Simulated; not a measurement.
Values are calculated unless marked as measured or tabulated.
Species: the technetium ion Tc2+. Configuration: [Kr] 4d5 (the NIST ground configuration). Level of theory: Dirac Kohn-Sham, PBEsol, spin-unpolarised, spherical densities, finite nucleus; open shells are shared between the two j in proportion to 2j + 1; Fermi nuclear charge, rms radius 4.4112 fm (a radial shooting solver on a logarithmic mesh with Libxc functionals).

Unscreened Slater integrals over Kohn-Sham orbitals (eV). Large and small components are both included. Empty in this configuration: 5s1/2.

F0(4d5/2,4d5/2): 15.221
F2(4d5/2,4d5/2): 7.5739
F4(4d5/2,4d5/2): 4.9273
F0(4d5/2,4d3/2): 15.293
F2(4d5/2,4d3/2): 7.6097
G2(4d5/2,4d3/2): 7.6071
G4(4d5/2,4d3/2): 4.9495
F0(4d5/2,4p3/2): 17.378
F2(4d5/2,4p3/2): 8.4154
G1(4d5/2,4p3/2): 10.460
G3(4d5/2,4p3/2): 6.3606
F0(4d5/2,4p1/2): 17.528
G3(4d5/2,4p1/2): 6.2814
F0(4d5/2,5s1/2): 10.300
G2(4d5/2,5s1/2): 2.1485
F0(4d3/2,4d3/2): 15.367
F2(4d3/2,4d3/2): 7.6470
F0(4d3/2,4p3/2): 17.487
F2(4d3/2,4p3/2): 8.4986
G1(4d3/2,4p3/2): 10.594
G3(4d3/2,4p3/2): 6.4438
F0(4d3/2,4p1/2): 17.641
G1(4d3/2,4p1/2): 10.481
F0(4d3/2,5s1/2): 10.319
G2(4d3/2,5s1/2): 2.1037
F0(4p3/2,4p3/2): 20.747
F2(4p3/2,4p3/2): 10.885
F0(4p3/2,4p1/2): 21.010
G2(4p3/2,4p1/2): 11.000
F0(4p3/2,5s1/2): 10.808
G1(4p3/2,5s1/2): 0.81847
F0(4p1/2,4p1/2): 21.286
F0(4p1/2,5s1/2): 10.841
G1(4p1/2,5s1/2): 0.78089
F0(5s1/2,5s1/2): 8.6686

Timing: the run behind this needed 0.13 s of wall time on one thread (processor not recorded).
